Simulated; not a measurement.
Reactions of CH$_{8}$SSi$_{3}$ (`[SiH3]C1([SiH3])[SiH2]S1`).

Isolated molecules relaxed with PBE0-D4/def2-TZVP; ΔE leaves out vibrations. CCSD(T)/CBS is the MP2 limit (def2-TZVPP, def2-QZVPP) plus CCSD(T) − MP2 in def2-TZVPP, frozen cores. This one scheme is used for every species. For Ge outer-core shells are correlated without core-valence functions, which leaves a few kJ/mol of doubt a bond. Scalar relativity is left out up to krypton. Each species was taken in one conformer, which may not be the lowest.

Task: Order these by ΔE at CCSD(T)/CBS, lowest first. (An estimate is asked.)
A. `[SiH3]C1([SiH3])[SiH2]S1` → `[SiH3]C1[SiH2]S1` + `[SiH2]`
B. `[SiH3]C1([SiH3])[SiH2]S1` + `O[SiH3]` → `[SiH3][SiH3]` + `OC1([SiH3])[SiH2]S1`
C. `[SiH3]C1([SiH3])[SiH2]S1` + `[SiH3]OCS` → `[SiH3]OCS[SiH3]` + `[SiH3]C1[SiH2]S1`
D. `[SiH3]C1([SiH3])[SiH2]S1` → `[SiH3][SiH]1C[SiH2]S1`
E. `[SiH3]C1([SiH3])[SiH2]S1` + `OC(F)F` → `FC(F)O[SiH3]` + `[SiH3]C1[SiH2]S1`
F. `[SiH3]C1([SiH3])[SiH2]S1` + `[CH2]1[NH][GeH2]1` → `[SiH3][CH]1[NH][GeH2]1` + `[SiH3]C1[SiH2]S1`
G. `[SiH3]C1([SiH3])[SiH2]S1` + `OB(O)[SiH3]` → `OB([SiH3])O[SiH3]` + `[SiH3]C1[SiH2]S1`
H. `[SiH3]C1([SiH3])[SiH2]S1` + H₂O → `OC1([SiH3])[SiH2]S1` + SiH₄

Result: D (-37.1 kcal/mol), G (-18.9 kcal/mol), E (-14.1 kcal/mol), C (-8.5 kcal/mol), F (+3.4 kcal/mol), H (+29.8 kcal/mol), B (+48.9 kcal/mol), A (+61.4 kcal/mol).

Largest T1 diagnostic: 0.014, for `[SiH2]`.

Wall-clock times of runs on species here (3 to 13 atoms): CCSD(T)/def2-QZVPP single point (3 runs), 1.4 to 12 s each on 2 threads; PBE0-D4/def2-TZVP vibrational analysis (13 runs), 0.8 s to 3.8 min each on 2 to 4 threads. They ran on various Arm Neoverse and Intel Xeon processors (where recorded). Some hosts were shared with other jobs. The program was a development build.
